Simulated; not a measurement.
All-electron atom: Sr10+ in [Ar] 3d9.5 4d0.5 (fractional occupations, a model configuration). Method: scalar-relativistic Kohn-Sham, BLYP, spin-unpolarised, spherical densities, point nucleus; computed with a radial shooting solver on a logarithmic mesh with Libxc functionals.

Local quantities along the radius. ELF = 1/(1 + alpha^2) is the electron localisation function; alpha = (tau - tau_W)/tau_unif compares the Pauli kinetic energy density with that of the uniform gas; 4 pi r^2 rho is in e/bohr. tau is taken from the large components.

r (bohr)	ELF	alpha	4 pi r^2 rho
0.001703	1.000	0.02023	1.541
0.0022	1.000	0.02059	2.426
0.002842	1.000	0.02145	3.779
0.003701	0.999	0.02301	5.878
0.004781	0.999	0.02545	8.855
0.006176	0.999	0.02926	13.02
0.007978	0.999	0.03528	18.58
0.01031	0.998	0.04514	25.47
0.01331	0.996	0.06219	33.21
0.01733	0.991	0.09529	40.83
0.02239	0.975	0.1612	46.05
0.02892	0.914	0.3067	47.39
0.03736	0.714	0.6326	44.64
0.04826	0.408	1.204	40.50
0.06234	0.302	1.519	39.96
0.08118	0.468	1.066	46.41
0.1049	0.710	0.6397	55.15
0.1355	0.777	0.5355	56.32
0.175	0.606	0.8063	46.07
0.226	0.295	1.547	34.79
0.292	0.369	1.309	34.58
0.3771	0.682	0.6829	39.90
0.4911	0.785	0.5238	35.29
0.6344	0.701	0.6534	20.57
0.8195	0.362	1.329	7.628
1.059	0.041	4.810	1.988
1.367	0.009	10.34	0.6361
1.766	0.009	10.62	0.2639
2.3	0.002	21.20	0.06084
2.971	0.000	87.71	0.005506
3.838	0.000	855.7	0.0001397

On this mesh the ELF has minima near r = 0.062, 0.26 bohr, which separate the shells, and maxima near 0.14 (0.78), 0.49 (0.78).

Self-consistent cycle (total energy in hartree, residual of the potential): 1: -3118.644939, 3e+01; 2: -3136.099450, 1e+01; 3: -3145.673408, 9e-01; 4: -3145.833201, 7e-01; 5: -3145.852376, 2e-02; 6: -3145.852460, 4e-03; 7: -3145.852476, 3e-04; 8: -3145.852476, 4e-06; 9: -3145.852476, 1e-05; 10: -3145.852476, 5e-06; 11: -3145.852476, 2e-06; 12: -3145.852476, 7e-09.

Run time: the run behind this took 0.11 s on one thread of Arm Neoverse N1. The host was shared with other jobs, which can slow a run.
